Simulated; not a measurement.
The rutherfordium ion Rf3+, 101 electrons, occupied as [Rn] 5f14 7s0.5 6f0.5 (fractional occupations, a model configuration).

Method: Dirac Kohn-Sham, revPBE, spin-unpolarised, spherical densities, finite nucleus; open shells fill j = l - 1/2 first; Fermi nuclear charge, rms radius 5.95 fm (estimated from 0.836 A^(1/3) + 0.57 fm); computed with a radial shooting solver on a logarithmic mesh with Libxc functionals.

Energy parts (hartree):
total: -38711.7890
kinetic: 51355.0570
electron-nucleus: -103500.4378
Hartree: 14039.1599
exchange-correlation: -605.5680

Orbitals (lengths in bohr, moments of r in powers of bohr; <r^-3> diverges for s and p1/2):
orbital  occ.  eigenvalue (hartree)  <r^-3>   <1/r>      <r>
1s1/2       2             -5775.312       -   155.8  0.01125
2s1/2       2             -1133.928       -   40.68  0.04625
2p1/2       2             -1100.457       -   40.87  0.03662
2p3/2       4             -836.1805   55710   26.31  0.04863
3s1/2       2             -297.8231       -   14.53   0.1214
3p1/2       2             -281.9503       -   14.48   0.1130
3p3/2       4             -219.1456   14610   10.61   0.1344
3d3/2       4             -194.2682    2631   10.51   0.1151
3d5/2       6             -182.6012    1864   9.848   0.1211
4s1/2       2             -81.93374       -   6.223   0.2612
4p1/2       2             -74.40137       -   6.125   0.2575
4p3/2       4             -57.05557    4122   4.803   0.2977
4d3/2       4             -45.23759   715.5   4.632   0.2903
4d5/2       6             -42.23596   490.6   4.397   0.3016
4f5/2       6             -26.66793   129.6   4.168   0.2826
4f7/2       8             -25.81507   119.1   4.080   0.2879
5s1/2       2             -20.22079       -   2.844   0.5261
5p1/2       2             -17.01941       -   2.735   0.5392
5p3/2       4             -12.37634    1095   2.222   0.6224
5d3/2       4              -7.70345   165.5   2.005   0.6733
5d5/2       6              -7.02548   110.9   1.908   0.7009
5f5/2       6              -1.79425   17.62   1.433   0.9209
5f7/2       8              -1.68378   15.70   1.391   0.9482
6s1/2       2              -3.91739       -   1.194    1.141
6p1/2       2              -2.91420       -   1.075    1.250
6p3/2       4              -2.14105   170.0  0.8620    1.498
6d3/2       0              -1.06186   14.40  0.6201    2.039
6d5/2       0              -1.00441   9.318  0.5872    2.143
6f5/2     0.5              -0.39985  0.3837  0.2664    4.497
6f7/2       0              -0.39743  0.3729  0.2643    4.542
7s1/2     0.5              -1.05667       -  0.4737    2.694
7p1/2       0              -0.82737       -  0.4079    3.108
7p3/2       0              -0.70847   28.24  0.3503    3.590

The highest occupied level is 6f5/2 at -10.881 eV. The configuration is held as typed, so some empty levels lie below it. The electron density at the nucleus is 1.72e+07 e/bohr^3.

The run behind this took 0.31 s (wall time) on one thread (processor not recorded).
